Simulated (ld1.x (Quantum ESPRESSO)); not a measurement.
# Scattering properties, RRKJ potential for chromium (Cr)

chromium, norm-conserving RRKJ (Kleinman–Bylander form), made with ld1.x (Quantum ESPRESSO) 7.5 (LDA (PZ), fully relativistic). Core [Ne], reference 3s2 3p6 3d5 4s1 4p0. Waves: 3s (bound): rc 1.50 bohr; 3p (bound): rc 0.90 bohr; 3d (bound): rc 1.30 bohr. Local part: the d channel. Core correction: Bessel-smoothed model core inside 0.80 bohr. rho0 = 0.01.

Open shells are filled in proportion to 2j + 1 (rel_dist='average').

Occupied shells without a wave of their own: 4s. They enter only through the test configuration that unscreens the potential, and ld1.x also counts them in the model core charge.

The phase is arctan(r·u′/u) with u = r·R(r), unwrapped; energies in Ry, scanned from -7 to 5 Ry. A pole is an energy at which the radial function vanishes at the test radius. The pseudo phase is shifted by a multiple of π to meet the all-electron one at the reference energy, and phase errors are pseudo minus all-electron; the curves can meet again beyond the range given. Levels narrower than the energy grid can be missing from the lists of poles.

For each channel, where are the poles, and over which energies does the pseudopotential scatter like the atom?

```tsv
channel	radius (bohr)	reference energy (Ry)	poles, all-electron	poles, pseudo	unbroken range about the reference energy with phases within 0.05 rad	phase error 1 Ry above the reference energy (rad)
s	1.65	-5.41	-4.83	-4.83	below 1.1	+0.002
p1/2	1.65	-3.38	-2.62	-2.61	below 2.9	+0.001
p3/2	1.65	-3.31	-2.51	-2.51	below 3.0	+0.001
d3/2	1.65	-0.23	1.04	1.07	below 3.9	+0.007
d5/2	1.65	-0.23	1.05	1.07	below 4.0	+0.003
```

A Bessel basis up to 400 Ry misses an occupied level by 0.03 Ry, so cutoffs and ghosts were not judged. ld1.x takes every shell without a wave as core, so the model core holds the 4s electrons as well and exchange and correlation see them twice. This cancels in the reference configuration, but the file is broken for other ones, and its errors say nothing about a proper core correction.

Phases in the s channel:

```tsv
E (Ry)	all-electron	pseudo
-7.00	1.161	1.163
-6.74	1.102	1.105
-6.48	1.006	1.009
-6.22	0.812	0.817
-5.96	0.317	0.324
-5.70	-0.666	-0.663
-5.44	-1.226	-1.226
-5.18	-1.440	-1.440
-4.92	-1.546	-1.545
-4.66	-1.609	-1.608
-4.40	-1.652	-1.651
-4.14	-1.684	-1.682
-3.88	-1.710	-1.708
-3.62	-1.732	-1.729
-3.36	-1.750	-1.747
-3.10	-1.768	-1.764
-2.84	-1.784	-1.780
-2.58	-1.800	-1.795
-2.32	-1.816	-1.810
-2.06	-1.831	-1.825
-1.80	-1.848	-1.840
-1.54	-1.865	-1.856
-1.28	-1.882	-1.873
-1.02	-1.902	-1.890
-0.76	-1.923	-1.909
-0.50	-1.946	-1.930
-0.24	-1.971	-1.953
0.02	-2.000	-1.978
0.28	-2.033	-2.006
0.54	-2.070	-2.039
0.80	-2.114	-2.076
1.06	-2.167	-2.120
1.32	-2.229	-2.171
1.58	-2.305	-2.233
1.84	-2.398	-2.307
2.10	-2.514	-2.398
2.36	-2.657	-2.511
2.62	-2.830	-2.650
2.88	-3.032	-2.818
3.14	-3.250	-3.015
3.40	-3.466	-3.231
3.66	-3.662	-3.446
3.92	-3.829	-3.645
4.18	-3.965	-3.816
4.44	-4.075	-3.957
4.70	-4.165	-4.072
4.96	-4.237	-4.165
```

Time and hardware: the calculation behind this needed 1.8 s of wall time on one thread (processor not recorded).
